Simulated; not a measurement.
Ra V, configuration [Hg] 6p3.75 5f0.25 (fractional occupations, a model configuration). Calculated with a radial shooting solver on a logarithmic mesh with Libxc functionals: Dirac Kohn-Sham, PBE, spin-unpolarised, spherical densities, point nucleus; open shells fill j = l - 1/2 first.

Unscreened Slater integrals over Kohn-Sham orbitals (hartree). Large and small components are both included. Empty in this configuration: 6d3/2.

integral            value
F0(5f5/2,5f5/2)   0.52631
F2(5f5/2,5f5/2)   0.26014
F4(5f5/2,5f5/2)   0.16755
F0(5f5/2,6p3/2)   0.47677
F2(5f5/2,6p3/2)   0.23239
G2(5f5/2,6p3/2)   0.18086
G4(5f5/2,6p3/2)   0.13019
F0(5f5/2,6p1/2)   0.50673
G2(5f5/2,6p1/2)   0.21206
F0(5f5/2,6s1/2)   0.53681
G3(5f5/2,6s1/2)   0.19332
F0(5f5/2,6d3/2)   0.39675
F2(5f5/2,6d3/2)   0.16781
G1(5f5/2,6d3/2)   0.13006
G3(5f5/2,6d3/2)  0.094469
F0(6p3/2,6p3/2)   0.44932
F2(6p3/2,6p3/2)   0.24816
F0(6p3/2,6p1/2)   0.47036
G2(6p3/2,6p1/2)   0.24887
F0(6p3/2,6s1/2)   0.48995
G1(6p3/2,6s1/2)   0.29818
F0(6p3/2,6d3/2)   0.38396
F2(6p3/2,6d3/2)   0.19620
G1(6p3/2,6d3/2)   0.22455
G3(6p3/2,6d3/2)   0.14279
F0(6p1/2,6p1/2)   0.49642
F0(6p1/2,6s1/2)   0.52126
G1(6p1/2,6s1/2)   0.35809
F0(6p1/2,6d3/2)   0.39476
G1(6p1/2,6d3/2)   0.18667
F0(6s1/2,6s1/2)   0.55179
F0(6s1/2,6d3/2)   0.40448
G2(6s1/2,6d3/2)   0.11373
F0(6d3/2,6d3/2)   0.34489
F2(6d3/2,6d3/2)   0.18880

Time and hardware: the calculation behind this took 0.3 s of wall time on one thread (processor not recorded).
